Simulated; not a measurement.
All-electron atom: Hs II in [Rn] 5f14 6d4.75 7s2 7d0.25 (fractional occupations, a model configuration). Calculated with a radial shooting solver on a logarithmic mesh with Libxc functionals: scalar-relativistic Kohn-Sham, PBE, spin-polarised, spherical densities, finite nucleus; open shells are filled with parallel spins first (spin-orbit coupling, left out, can overturn this in heavy ions); Fermi nuclear charge, rms radius 5.97 fm (estimated from 0.836 A^(1/3) + 0.57 fm).

Normalised radial functions P(r) = r R(r), r in bohr:

```
   r/bohr * 7s up, o 6d up (the largest magnitude, 0.81, reaches the edge; | marks zero, & curves that meet)
0.0005507                             o*
0.0007768                             o*
 0.001096                             o *
 0.001546                             o *
  0.00218                             o *
 0.003076                             o *
 0.004338                             o *
  0.00612                             o *
 0.008632                             o*
  0.01218                             &
  0.01718                           * |o
  0.02423                          *  | o
  0.03417                          *  |  o
  0.04782                             *    o
  0.06746                             |   * o
  0.09515                             |   &
   0.1342                           & |
   0.1893                     o *     |
   0.2671                       o     *
   0.3767                             |     o *
   0.5314                             | *          o
   0.7496                 *           |o
    1.057           o          *      |
    1.491  o                          |           *
    2.104      o                      |                        *
    2.944                o            |                   *
    4.153                        o    |        *
    5.858                            o| *
    8.262                             &
    11.65                             &
    16.44                             &
    23.19                             &
```

7s up: eigenvalue -17.681 eV, 6 radial nodes at r = 0.0111, 0.0479, 0.124, 0.269, 0.550, 1.21 bohr, <r> = 2.54 bohr, 90 % of the charge inside 3.65 bohr. 6d up: eigenvalue -16.633 eV, 3 radial nodes at r = 0.124, 0.320, 0.767 bohr, <r> = 1.91 bohr, 90 % of the charge inside 2.88 bohr.

Cost: the run behind this took 0.22 s on one thread (processor not recorded).
